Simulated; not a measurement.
Consider the ligand exchange at the Sn–N bond: `[NH2][SnH2][F]` + `N=C=O` → `O=C=[N][SnH2][F]` + NH₃.

Gas-phase electronic energies from the program, PBE0-D4/def2-TZVP geometries. CCSD(T)/CBS adds triple-zeta CCSD(T) − MP2 to the extrapolated MP2 energy (def2 sets, frozen cores). This one scheme is used for every species. DFT in def2-TZVPP. Elements past krypton have def2 core potentials. For Sn outer-core shells are correlated without core-valence functions, which leaves a few kJ/mol of doubt a bond. One conformer a species, not always the lowest.

Problem. Is it downhill or uphill in electronic energy at CCSD(T)/CBS, and by how much? (Estimate.)

Solution. The program gave: Downhill: ΔE = -10.8 kcal/mol.

Problem. What do these levels give: PBE-D4, r2SCAN-D4, PBE0-D4, ωB97X-V, B2PLYP, PBE, r2SCAN, MP2/def2-TZVPP, SCS-MP2/def2-TZVPP, CCSD/def2-TZVPP, MP2/def2-QZVPP, MP2/CBS(def2)? (Estimate.)

Solution. The calculation gave: PBE-D4 -8.5, r2SCAN-D4 -9.7, PBE0-D4 -9.9, ωB97X-V -10.3, B2PLYP -10.3, PBE -8.2, r2SCAN -9.6, MP2/def2-TZVPP -11.2, SCS-MP2/def2-TZVPP -11.4, CCSD/def2-TZVPP -11.2, MP2/def2-QZVPP -11.2, MP2/CBS(def2) -11.0 kcal/mol.

Largest T1 diagnostic among the species: 0.018.

In def2-TZVPP, CCSD(T) changes the Hartree–Fock value by +2.8 kcal/mol (the triples alone add +0.3 kcal/mol) and MP2 changes it by +2.5 kcal/mol. From PBE to PBE0 (25 % exact exchange), in def2-TZVPP and without D4, ΔE moves by −1.4 kcal/mol.

Wall times of runs on species here (4 to 7 atoms): PBE-D4/def2-TZVPP single point (4 runs), 1.1 to 1.5 s each; PBE0-D4/def2-TZVP relaxation (4 runs), 2.4 to 58 s each. They ran on 2 to 4 threads of AMD EPYC 7R13 (where recorded). Some hosts were shared with other jobs. The program was a development build.
